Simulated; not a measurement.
The numbers below are computed, except where a source is named.
All-electron atom: Ra V in [Xe] 4f14 5d(3/2: 4, 5/2: 5) 6s2 6p5 (not the ground configuration).

Level of theory: Dirac Kohn-Sham, PBE, spin-unpolarised, spherical densities, finite nucleus; open shells fill j = l - 1/2 first; Fermi nuclear charge, rms radius 5.7211 fm (a radial shooting solver on a logarithmic mesh with Libxc functionals).

Energy parts (eV):
part                       energy
total                  -681191.05
kinetic                 815122.95
electron-nucleus      -1737720.00
Hartree                 253376.91
exchange-correlation    -11970.90

Orbitals (lengths in bohr, moments of r in powers of bohr; r(max) is where P^2 peaks):
1s1/2: occ. 2; eigenvalue (eV) -103945.8; <1/r> 113.4; r(max) 0.008784
2s1/2: occ. 2; eigenvalue (eV) -19122.42; <1/r> 28.42; r(max) 0.05190
2p1/2: occ. 2; eigenvalue (eV) -18427.56; <1/r> 28.39; r(max) 0.03743
2p3/2: occ. 4; eigenvalue (eV) -15352.62; <1/r> 21.65; r(max) 0.04586
3s1/2: occ. 2; eigenvalue (eV) -4776.753; <1/r> 10.38; r(max) 0.1462
3p1/2: occ. 2; eigenvalue (eV) -4458.220; <1/r> 10.30; r(max) 0.1357
3p3/2: occ. 4; eigenvalue (eV) -3758.255; <1/r> 8.524; r(max) 0.1525
3d3/2: occ. 4; eigenvalue (eV) -3240.458; <1/r> 8.426; r(max) 0.1177
3d5/2: occ. 6; eigenvalue (eV) -3095.275; <1/r> 8.052; r(max) 0.1222
4s1/2: occ. 2; eigenvalue (eV) -1205.634; <1/r> 4.439; r(max) 0.3265
4p1/2: occ. 2; eigenvalue (eV) -1063.552; <1/r> 4.331; r(max) 0.3229
4p3/2: occ. 4; eigenvalue (eV) -885.3118; <1/r> 3.720; r(max) 0.3561
4d3/2: occ. 4; eigenvalue (eV) -655.2711; <1/r> 3.534; r(max) 0.3449
4d5/2: occ. 6; eigenvalue (eV) -622.1455; <1/r> 3.403; r(max) 0.3547
4f5/2: occ. 6; eigenvalue (eV) -321.0354; <1/r> 3.114; r(max) 0.3058
4f7/2: occ. 8; eigenvalue (eV) -312.7923; <1/r> 3.064; r(max) 0.3102
5s1/2: occ. 2; eigenvalue (eV) -285.0648; <1/r> 1.933; r(max) 0.6892
5p1/2: occ. 2; eigenvalue (eV) -231.9436; <1/r> 1.821; r(max) 0.7130
5p3/2: occ. 4; eigenvalue (eV) -192.3692; <1/r> 1.600; r(max) 0.7846
5d3/2: occ. 4; eigenvalue (eV) -114.5342; <1/r> 1.373; r(max) 0.8621
5d5/2: occ. 5; eigenvalue (eV) -108.7738; <1/r> 1.326; r(max) 0.8864
6s1/2: occ. 2; eigenvalue (eV) -72.2181; <1/r> 0.8265; r(max) 1.484
6p1/2: occ. 2; eigenvalue (eV) -56.8197; <1/r> 0.7393; r(max) 1.622
6p3/2: occ. 3; eigenvalue (eV) -49.7052; <1/r> 0.6592; r(max) 1.792

The highest occupied level is 6p3/2 at -49.705 eV. The density falls to 0.001 e/bohr^3 at r = 3.56 bohr.

The calculation behind this took 0.14 s (wall time) on one thread (processor not recorded).
